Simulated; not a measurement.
The cluster BC₇. The state is a doublet with charge 0. Geometry relaxed at PBE-D4/def2-SVP.

```xyz
8

B    -0.6760   -1.0604    0.7868
C    -0.4205    1.2911   -1.4531
C     0.5532   -1.3197    1.5346
C    -1.2016    0.3614   -0.8386
C     1.6089    0.6055    0.0377
C     0.7113    1.0798   -0.7919
C     1.1372   -0.3816    0.8329
C    -1.7125   -0.5761   -0.1085
```

The relaxation made no stability test and no search for a lower SCF solution. The structure comes from a short search, and lower isomers may exist.

Task: Estimate the harmonic wavenumbers at UKS PBE-D4/def2-SVP (unscaled). Is this a minimum?

Result: 96, 113, 392, 411, 426, 478, 482, 494, 524, 582, 898, 1016, 1124, 1306, 1440, 1621, 1797, 1865 cm⁻¹. Yes, no mode is imaginary beyond noise. Zero-point energy 90.1 kJ/mol. Hardware: 4 threads of Arm Neoverse V2 on a shared host. Wall time 46 s.
